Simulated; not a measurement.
The uranium ion U20+, configuration [Xe] 4f14 5d4 (the NIST ground configuration).

All-electron calculation, non-relativistic Kohn-Sham, LB94 model potential, spin-polarised, spherical densities, point nucleus; open shells are filled with parallel spins first (spin-orbit coupling, left out, can overturn this in heavy ions); relativity is left out, which matters for an element this heavy. Program: a radial shooting solver on a logarithmic mesh with Libxc functionals.

Energy parts (eV):
part                   energy
kinetic             695713.47
electron-nucleus  -1618157.97
Hartree             239103.73
(The LB94 potential has no energy functional, so no total or exchange-correlation energy is given.)

Orbitals (lengths in bohr, moments of r in powers of bohr; <r^-3> diverges for s and p1/2):
1s up: occ. 1; eigenvalue (eV) -101130.4; <r^2> 0.0003603; <r> 0.01643
1s down: occ. 1; eigenvalue (eV) -101130.4; <r^2> 0.0003603; <r> 0.01643
2s up: occ. 1; eigenvalue (eV) -17919.35; <r^2> 0.005529; <r> 0.06872
2s down: occ. 1; eigenvalue (eV) -17918.78; <r^2> 0.005529; <r> 0.06872
2p up: occ. 3; eigenvalue (eV) -17359.53; <r^2> 0.004057; <r^-3> 28260; <r> 0.05793
2p down: occ. 3; eigenvalue (eV) -17359.23; <r^2> 0.004057; <r^-3> 28260; <r> 0.05793
3s up: occ. 1; eigenvalue (eV) -4847.093; <r^2> 0.03326; <r> 0.1710
3s down: occ. 1; eigenvalue (eV) -4846.896; <r^2> 0.03326; <r> 0.1710
3p up: occ. 3; eigenvalue (eV) -4571.411; <r^2> 0.03033; <r^-3> 6401; <r> 0.1621
3p down: occ. 3; eigenvalue (eV) -4571.082; <r^2> 0.03033; <r^-3> 6400; <r> 0.1621
3d up: occ. 5; eigenvalue (eV) -4055.054; <r^2> 0.02293; <r^-3> 1166; <r> 0.1404
3d down: occ. 5; eigenvalue (eV) -4054.345; <r^2> 0.02293; <r^-3> 1166; <r> 0.1404
4s up: occ. 1; eigenvalue (eV) -1541.614; <r^2> 0.1492; <r> 0.3645
4s down: occ. 1; eigenvalue (eV) -1541.187; <r^2> 0.1494; <r> 0.3648
4p up: occ. 3; eigenvalue (eV) -1413.862; <r^2> 0.1495; <r^-3> 1651; <r> 0.3636
4p down: occ. 3; eigenvalue (eV) -1413.420; <r^2> 0.1497; <r^-3> 1647; <r> 0.3639
4d up: occ. 5; eigenvalue (eV) -1175.559; <r^2> 0.1477; <r^-3> 277.5; <r> 0.3590
4d down: occ. 5; eigenvalue (eV) -1175.109; <r^2> 0.1480; <r^-3> 276.9; <r> 0.3593
4f up: occ. 7; eigenvalue (eV) -845.8938; <r^2> 0.1373; <r^-3> 72.12; <r> 0.3437
4f down: occ. 7; eigenvalue (eV) -845.5646; <r^2> 0.1375; <r^-3> 72.02; <r> 0.3440
5s up: occ. 1; eigenvalue (eV) -642.4768; <r^2> 0.5790; <r> 0.7215
5s down: occ. 1; eigenvalue (eV) -641.0845; <r^2> 0.5753; <r> 0.7190
5p up: occ. 3; eigenvalue (eV) -590.4654; <r^2> 0.6157; <r^-3> 454.4; <r> 0.7430
5p down: occ. 3; eigenvalue (eV) -588.8540; <r^2> 0.6117; <r^-3> 461.5; <r> 0.7403
5d up: occ. 4; eigenvalue (eV) -497.4822; <r^2> 0.7022; <r^-3> 69.60; <r> 0.7911
5d down: occ. 0; eigenvalue (eV) -495.5151; <r^2> 0.6976; <r^-3> 70.87; <r> 0.7881
6s up: occ. 0; eigenvalue (eV) -357.8107; <r^2> 1.709; <r> 1.241
6s down: occ. 0; eigenvalue (eV) -356.0751; <r^2> 1.717; <r> 1.245
6p up: occ. 0; eigenvalue (eV) -334.0786; <r^2> 1.837; <r^-3> 185.3; <r> 1.286
6p down: occ. 0; eigenvalue (eV) -332.4974; <r^2> 1.847; <r^-3> 183.5; <r> 1.289

The highest occupied level is 5d up at -497.48 eV. Summed over all electrons, <r^2> = 12.76 bohr^2, which gives a Langevin (diamagnetic) susceptibility term of -10.1 x 10^-6 cm^3/mol. The spin density at the nucleus is -3.837 e/bohr^3 (1s 0.211, 2s -2.025, 3s 0.939, 4s 4.085, 5s -7.048). The density falls to 0.001 e/bohr^3 at r = 1.79 bohr. The electron density at the nucleus is 5.622e+05 e/bohr^3.

Cost: the calculation behind this took 0.24 s of wall time on one thread (processor not recorded).
